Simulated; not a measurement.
C₂H₃BClGaO (`OC1=[C]([GaH2])B1Cl`). Charge 0, multiplicity 1.

Cartesian coordinates in Å:
```
O 1.167 -1.822 -1.021
C 0.358 -0.779 -0.980
C -0.120 0.126 -0.082
Ga -0.244 0.870 1.695
B -0.556 0.211 -1.504
Cl -1.494 1.005 -2.720
H 1.526 -1.988 -0.139
H -1.375 0.360 2.648
H 0.738 2.018 2.101
```

Question: What are the harmonic wavenumbers in cm⁻¹ at PBE0-D4/def2-TZVP (finite differences of forces, unscaled)? (Estimate.)

Answer: Computed: 72, 103, 138, 177, 328, 371, 489, 512, 535, 603, 611, 624, 745, 862, 1226, 1276, 1441, 1775, 1990, 1990, 3765.

Question: Is this a minimum?

Answer: Yes, all 21 modes are real.

Question: Give the ideal-gas thermochemistry at 298.15 K and 1 bar (rigid rotor, harmonic oscillator; point group Cs, symmetry number 1).

Answer: Zero-point energy 117.4 kJ/mol; H(298) − E = 140.0 kJ/mol; entropy 374.8 J/(mol·K), of which translation 172.1, rotation 124.5, vibration 78.3; G(298) − E = 28.2 kJ/mol. Modes under 100 cm⁻¹ are hindered rotations or soft bends, so the harmonic entropy is rough.

Question: Rotational constants (cm⁻¹)?

Answer: 0.0809, 0.03061, 0.02243.

Wall-clock times of runs on this molecule (9 atoms): PBE0-D4/def2-TZVP relaxation, 94 s; PBE0-D4/def2-TZVP vibrational analysis, 94 s. They ran on one NVIDIA H100 GPU, with 2 threads of AMD EPYC 7R13. The hosts and some GPUs were shared, so the times are rough. The program was a development build.
